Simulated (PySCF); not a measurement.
Two species compared at the same levels of theory.

First species: 1,1,1,3,3,3-hexafluoro-2-propanol, C₃H₂F₆O.
SMILES: `C(F)(F)(F)C(C(F)(F)F)O`

Second species: C5H8Cl2Si.
Geometry (GFN2-xTB, Å), atoms numbered from 1 in this order:
```xyz
16
C5H8Cl2Si angstrom
C     -2.652    0.614   -0.761
C     -2.317   -0.652    0.029
C     -0.894   -0.755    0.265
C      0.299   -0.804    0.445
Si     2.120   -0.874    0.677
C      2.739    0.879    0.150
Cl     2.277    1.209   -1.534
Cl     4.508    0.958    0.307
H     -3.724    0.672   -0.938
H     -2.137    0.609   -1.719
H     -2.341    1.499   -0.210
H     -2.646   -1.536   -0.524
H     -2.834   -0.641    0.993
H      2.762   -1.836   -0.215
H      2.493   -1.033    2.083
H      2.339    1.700    0.744
```

Levels: wB97X-D/def2-SVPD for dipole moment, HOMO energy, LUMO energy, HOMO–LUMO gap, static isotropic polarisability and electronic spatial extent ⟨r²⟩ about the centre of nuclear charge; TDDFT wB97X-D/def2-SVPD for lowest singlet excitation; TDA wB97X-D/def2-SVPD for lowest triplet excitation (Tamm–Dancoff); GFN2-xTB for rotational constant A and rotational constant C. Geometries: GFN2-xTB. Each structure is a single optimised conformer of the isolated species, non-relativistic unless stated. Electronic properties by PySCF.

Dipoles, sizes and rotational constants follow the conformer. The torsions of the flexible species, by atom-mapped SMILES:
- `[OH:1][CH:2]([C:3]([F:4])([F:5])[F:6])[C:7]([F:8])([F:9])[F:10]`: O1–C2–C3–F4 -166°, O1–C2–C7–F8 -175°, H–O1–C2–C3 56°
- `[CH3:1][CH2:2][C:3]#[C:4][SiH2:5][CH:6]([Cl:7])[Cl:8]`: C4–Si5–C6–Cl7 -59°

Task: Which of the two has the higher ⟨r²⟩, and by how much?

Result: The second: 2456 bohr² against 1210 bohr², a difference of 1246 bohr².

Task: Which has the higher T1 energy?

Result: The first: 7.87 eV against 5.05 eV, a difference of 2.82 eV.

Task: Which of the two has the higher LUMO energy, and by how much?

Result: The first: 1.66 eV against 1.15 eV, a difference of 0.51 eV.

Task: Which of the two has the higher rotational constant C, and by how much?

Result: The first: 0.936 GHz against 0.436 GHz, a difference of 0.500 GHz.

Task: Which of the two has the higher S1 energy, and by how much?

Result: The first: 8.25 eV against 5.92 eV, a difference of 2.33 eV.

Task: Which has the higher dipole moment?

Result: The second: 3.23 D against 2.59 D, a difference of 0.64 D.

Task: Which of the two has the higher HOMO energy, and by how much?

Result: The second: -9.67 eV against -11.61 eV, a difference of 1.94 eV.

Task: Which has the higher HOMO–LUMO gap?

Result: The first: 13.27 eV against 10.82 eV, a difference of 2.45 eV.

On the first: S1 lies 5.02 eV below the HOMO–LUMO gap; its leading configuration is HOMO→LUMO, weight 0.91. The vertical singlet–triplet gap S1 − T1 is 0.38 eV (TDDFT singlet less Tamm–Dancoff triplet; S1: HOMO→LUMO, weight 0.91; T1: HOMO→LUMO, weight 0.84).

On the second: The vertical singlet–triplet gap S1 − T1 is 0.87 eV (TDDFT singlet less Tamm–Dancoff triplet; S1: HOMO−1→LUMO, weight 0.65; T1: HOMO→LUMO, weight 0.31, beside HOMO−1→LUMO+1, weight 0.20). S1 lies 4.90 eV below the HOMO–LUMO gap; its leading configuration is HOMO−1→LUMO, weight 0.65.

Time and hardware: of two timed runs behind this (TDDFT wB97X-D/def2-SVPD; inputs of 12 to 16 atoms), the shorter needed 1.8 min of wall time and the longer 2.2 min, on one thread of Arm Neoverse N1 (where recorded). Some hosts were shared with other jobs.
